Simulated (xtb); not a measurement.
CN, charge -1, singlet, geometry from GFN2-xTB (a state made from the parent by changing its charge), atoms displaced at random by about 0.05 Å a coordinate; xtb 6.7.1 with GFN1-xTB.

xtb was given this input:
```
$ xtb mol.xyz --gfn 1 --chrg -1 --opt lax --json

# file mol.xyz
2

C      0.09374521    -0.13907428    -0.69334180
N     -0.05925767     0.00265622     0.53624334
```

Output, abridged:

```
   ID    Z sym.   atoms
    1    6 C      1
    2    7 N      2

           -------------------------------------------------
          |                Calculation Setup                |
           -------------------------------------------------

           -------------------------------------------------
          |                 G F N 1 - x T B                 |
           -------------------------------------------------

          ...................................................
          :                      SETUP                      :
          :.................................................:
          :  # basis functions                   8          :
          :  # atomic orbitals                   8          :
          :  # shells                            4          :
          :  # electrons                        10          :
          :  # halogen bonds                     0          :
          :  max. iterations                   250          :
          :  Hamiltonian                  GFN1-xTB          :
          :  restarted?                      false          :
          :  GBSA solvation                  false          :
          :  PC potential                    false          :
          :  electronic temp.          300.0000000     K    :
          :  accuracy                    1.0000000          :
          :  -> integral cutoff          0.2500000E+02      :
          :  -> integral neglect         0.1000000E-07      :
          :  -> SCF convergence          0.1000000E-05 Eh   :
          :  -> wf. convergence          0.2000000E-04 e    :
          :  Broyden damping             0.4000000          :
          :  net charge                         -1          :
          :  unpaired electrons                  0          :
          ...................................................

 iter      E             dE          RMSdq      gap      omega  full diag
   1     -5.4146398 -0.541464E+01  0.820E+00    4.47       0.0  T
   2     -5.4206616 -0.602179E-02  0.463E+00    4.35       1.0  T
   3     -5.4210230 -0.361406E-03  0.232E+00    4.42       1.0  T
   4     -5.4218587 -0.835641E-03  0.451E-02    4.39       1.6  T
   5     -5.4218605 -0.180649E-05  0.507E-04    4.39     139.5  T
   6     -5.4218605 -0.231373E-09  0.605E-04    4.39     116.9  T
   7     -5.4218605 -0.172689E-09  0.958E-07    4.39   73792.1  T
   8     -5.4218605 -0.177636E-14  0.198E-10    4.39  100000.0  T

[...]
         :: total energy              -5.374662398836 Eh    ::
 * total energy  :    -5.3746624 Eh     change       -0.8881784E-15 Eh
 * total energy  :    -5.3824141 Eh     change       -0.7751716E-02 Eh
 * total energy  :    -5.3824347 Eh     change       -0.2054508E-04 Eh
 * total energy  :    -5.3824361 Eh     change       -0.1447426E-05 Eh
   *** GEOMETRY OPTIMIZATION CONVERGED AFTER 4 ITERATIONS ***
         :: total energy              -5.382436107526 Eh    ::
[...]
         :: total charge              -1.000000000000 e     ::
         :::::::::::::::::::::::::::::::::::::::::::::::::::::

           -------------------------------------------------
          |                Property Printout                |
           -------------------------------------------------

    * Orbital Energies and Occupations

         #    Occupation            Energy/Eh            Energy/eV
      -------------------------------------------------------------
         1        2.0000           -0.3844704             -10.4620
         2        2.0000           -0.1691452              -4.6027
         3        2.0000           -0.1308969              -3.5619
         4        2.0000           -0.1308969              -3.5619
         5        2.0000           -0.0527619              -1.4357 (HOMO)
         6                          0.1254064               3.4125 (LUMO)
         7                          0.1254064               3.4125
         8                          1.2672715              34.4842
      -------------------------------------------------------------
                  HL-Gap            0.1781683 Eh            4.8482 eV
             Fermi-level            0.0363223 Eh            0.9884 eV

  Mulliken/CM5 charges         n(s)   n(p)   n(d)
     1C    -0.43837 -0.32726   1.582  2.856  0.000
     2N    -0.56163 -0.67274   1.708  3.853  0.000

Wiberg/Mayer (AO) data.
largest (>0.10) Wiberg bond orders for each atom

 ---------------------------------------------------------------------------
     #   Z sym  total        # sym  WBO       # sym  WBO       # sym  WBO
 ---------------------------------------------------------------------------
     1   6 C    2.895 --     2 N    2.895
     2   7 N    2.895 --     1 C    2.895
 ---------------------------------------------------------------------------

Topologies differ in total number of bonds
Writing topology from bond orders to xtbtopo.mol

 dipole moment from electron density (au)
     X       Y       Z
  -0.0441   0.1396   0.2409  total (Debye):    0.717

optimized geometry written to: xtbopt.xyz

           -------------------------------------------------
          | TOTAL ENERGY               -5.382436107526 Eh   |
          | GRADIENT NORM               0.000029371648 Eh/α |
          | HOMO-LUMO GAP               4.848207319053 eV   |
           -------------------------------------------------

normal termination of xtb
```
